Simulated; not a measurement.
Relaxation path of ZrI4 (intended: SMILES [I][Zr]([I])([I])[I]) (positions of Zr1 and I3 exchanged). Level of theory: PBE0/def2-TZVP with def2 ECPs, restricted.

```xyz
5

Zr     0.8320     0.4090     2.6414
I      2.2034    -0.6463    -1.5985
I      0.0090    -0.0047     0.0031
I     -1.1898     2.3261    -0.9627
I     -1.8546    -2.0840    -0.0832
```
Charge 0, spin multiplicity 1.

Energy above the end point at the optimiser's evaluations (trial steps that it rejected included):

```
evaluation | kcal/mol
        1 | ############################## 285.93
        3 | ########################### 254.93
        6 | ######################## 225.20
        8 | ################### 179.46
       10 | ############# 127.58
       13 | ######### 88.93
       15 | ######### 82.76
       18 | ######## 72.24
       20 | ##### 46.59
       22 | ## 16.87
       25 |  0.30
       27 |  0.00
```

Distances along the way (Å):

| evaluation | Zr1–I2 | Zr1–I5 | Zr1–I4 |
|---|---|---|---|
| 1 | 4.58 | 4.57 | 4.56 |
| 6 | 4.19 | 3.90 | 3.62 |
| 11 | 4.66 | 2.88 | 2.65 |
| 16 | 4.50 | 2.67 | 2.68 |
| 21 | 3.10 | 2.74 | 2.74 |
| 27 | 2.68 | 2.68 | 2.68 |

Outcome: the intended bonds are there; minimum (Td).
